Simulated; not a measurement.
`F[SiH2]N[Si](F)(Cl)Cl` + H–F → `F[Si](F)(Cl)Cl` + `N[SiH2]F` at 298.15 K and 1 bar (ligand exchange at the Si–N bond).

Calculated with an electronic-structure code (gas phase, PBE0-D4/def2-TZVP geometries, no zero-point term in ΔE). CBS: MP2 limit from def2 TZ/QZ plus the TZ coupled-cluster correction, frozen cores. This one scheme is used for every species. One conformer a species, not always the lowest.

```
                species  CCSD(T)/CBS energy (Eh)  H − E (kJ/mol)  S (J/(mol·K))
`F[SiH2]N[Si](F)(Cl)Cl`              -1754.12128           144.0          425.3
                    H–F               -100.39570            33.5          173.6
       `F[Si](F)(Cl)Cl`              -1408.46553            43.6          322.9
             `N[SiH2]F`               -446.07709           135.7          281.7
```

H − E and S are ideal-gas, rigid-rotor, harmonic terms from PBE0-D4/def2-TZVP, for one conformer and one mirror image of each species. 1 Eh = 2625.50 kJ/mol, R = 8.31446 J/(mol·K).

Problem. By hand: ΔE, ΔH, ΔS and ΔG.

Solution. ΔE = (-1408.46553) + (-446.07709) − (-1754.12128) − (-100.39570) = -0.02564 Eh = -67.3 kJ/mol. Δ(H − E) = 43.6 + 135.7 − 144.0 − 33.5 = 1.8, so ΔH = -65.5 kJ/mol. ΔS = 322.9 + 281.7 − 425.3 − 173.6 = 5.7 J/(mol·K). ΔG = -65.5 − 298.15 × (5.7)/1000 = -67.2 kJ/mol.

Problem. By hand: the equilibrium constant, and the temperature at which ΔG would vanish if ΔH and ΔS stayed fixed.

Solution. log₁₀ K = −ΔG/(RT ln 10) = 11.8. ΔH and −TΔS have one sign here, so there is no such temperature. One of them is within its doubt of zero, so this could turn.

The number of gas molecules stays the same, so ΔS is small and ΔH decides. A doubt of 5 kJ/mol in ΔE shifts log₁₀ K by 0.9 here. Other conformers and mirror images would add mixing entropy, several J/(mol·K) or more a flexible species. Modes under 60 cm⁻¹, often nearly free rotors, make the harmonic entropy too high. These are equilibria of isolated gas molecules and say nothing of rates. Largest T1 diagnostic: 0.011 (customary marks: 0.02 for closed shells, 0.045 for open ones).

Wall times of runs on species here (2 to 10 atoms): PBE0-D4/def2-TZVP relaxation (4 runs), 0.76 to 74 s each on 2 threads, plus one NVIDIA H100 GPU for 2 of the runs; PBE0-D4/def2-TZVP vibrational analysis (4 runs), 1.2 to 76 s each on 2 threads, plus one NVIDIA H100 GPU for 2 of the runs. The processor was AMD EPYC 7R13 (where recorded). Some hosts and some GPUs were shared with other jobs. The program was a development build.
